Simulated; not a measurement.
Cartesian coordinates in Å:
```
F 2.385 0.261 -1.096
C 1.157 0.189 -0.605
C 0.114 0.877 -1.044
C -1.078 0.484 -0.251
F -1.723 1.566 0.276
F -2.016 -0.130 -1.038
C -0.577 -0.456 0.850
C 0.893 -0.746 0.520
H 0.086 1.586 -1.858
H -1.193 -1.354 0.877
H -0.675 0.055 1.807
H 1.566 -0.553 1.359
H 1.062 -1.779 0.204
```

Charge 0, multiplicity 1.

**Question.** List the ωB97M-V/def2-TZVPP orbital energies in eV. (Estimate.)

**Answer.** Computed: Occupied: -678.59, -677.67, -677.63, -286.05, -284.48, -282.31, -282.08, -281.78, -37.82, -37.63, -35.97, -27.41, -23.85, -23.08, -20.28, -19.68, -18.19, -18.06, -17.32, -16.78, -16.08, -15.99, -15.62, -14.60, -14.22, -13.82, -13.52, -13.05, -12.87, -11.91, -10.20. Lowest empty: 2.10, 2.54, 3.57, 3.63, 3.93, 4.55, 4.93, 5.34.

Wall-clock times of runs on this molecule (13 atoms): B97M-V/def2-TZVPP single point, 15 s; wB97M-V/def2-TZVPP single point, 19 s. They ran on 4 threads of Arm Neoverse V1. The hosts were shared, so the times are rough. The program was a development build.
